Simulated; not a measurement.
Input (CCSD(T)/aug-cc-pVDZ):

Input:
```yaml
crystal:
  periodic: [false, false, false]
  atoms:
    - {symbol: Se, position_ang: [-0.21872388, -0.12695634, 0.22222286]}
    - {symbol: H, position_ang: [-0.59605512, -1.20668829, -0.73806274]}
    - {symbol: F, position_ang: [0.79757714, 0.72198944, -0.84885284]}
    - {symbol: H, position_ang: [0.85447295, -0.97470113, 0.82216094]}
basis:
  gaussian:
    orbitals: aug-cc-pVDZ
total_charge: 1
magnetization: {spin_polarized: false}
correlation: {method: ccsd_t, electrons: outside_noble_gas}
output: {forces: true}
```

End of the output:

```
cycle   4  -9.75426838 eV  change    4.8e-3 eV  update   3.2e-3
cycle   5  -9.75347181 eV  change    8.0e-4 eV  update   1.4e-3
cycle   6  -9.75418618 eV  change   -7.1e-4 eV  update   4.3e-4
cycle   7  -9.75404245 eV  change    1.4e-4 eV  update   1.6e-4
cycle   8  -9.75397571 eV  change    6.7e-5 eV  update   4.7e-5
cycle   9  -9.75399523 eV  change   -2.0e-5 eV  update   2.0e-5
cycle  10  -9.75399498 eV  change    2.5e-7 eV  update   7.7e-6
perturbative correction -0.26961576 eV, -0.0099081964 hartree
the calculation of the forces begins
Total energy: -68040.56148964 eV, -2500.4445151952 hartree
Atom 0 at    -0.218724    -0.126956     0.222223 Å, force    -0.574701    -0.466239     0.603619 eV/Å
Atom 1 at    -0.596055    -1.206688    -0.738063 Å, force    -0.024084    -0.011850    -0.026715 eV/Å
Atom 2 at     0.797577     0.721989    -0.848853 Å, force     0.572731     0.481921    -0.604120 eV/Å
Atom 3 at     0.854473    -0.974701     0.822161 Å, force     0.026054    -0.003832     0.027215 eV/Å
Dipole moment:    -0.205471    -0.532305     0.270173 e Å
```
